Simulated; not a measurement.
Results of a calculation; reference values are marked as such.
Initial-state core-level shifts of the radium ion Ra+ when its valence configuration changes from [Rn] 7s1. Level of theory: Dirac Kohn-Sham, PBEsol, spin-unpolarised, spherical densities, finite nucleus; open shells fill j = l - 1/2 first; Fermi nuclear charge, rms radius 5.7211 fm (a radial shooting solver on a logarithmic mesh with Libxc functionals). Shifts are changes of the shell-averaged eigenvalues in eV (positive: less bound); the change of the density at the nucleus, which sets a Mossbauer isomer shift, is in e/bohr^3, on a base of 4.428e+06.

| valence | 2p | 3p | 4s | 6p | density at nucleus |
|---|---|---|---|---|---|
| 6d0.5 7s0.5 | +0.605 | +0.602 | +0.599 | +0.530 | -58.6 |
| 6d1 | +1.176 | +1.172 | +1.166 | +1.040 | -114.3 |
| 5f0.5 7s0.5 | +0.709 | +0.768 | +0.769 | +0.407 | -66.1 |
| 7s0.5 7p0.5 | -0.508 | -0.510 | -0.511 | -0.469 | -48.7 |
| 7p1 | -1.014 | -1.018 | -1.019 | -0.933 | -97.4 |

Timing: 6 timed runs behind this needed 0.17 to 0.2 s of wall time each (median 0.17 s), on one thread of AMD EPYC 7R43. The hosts were shared with other jobs.
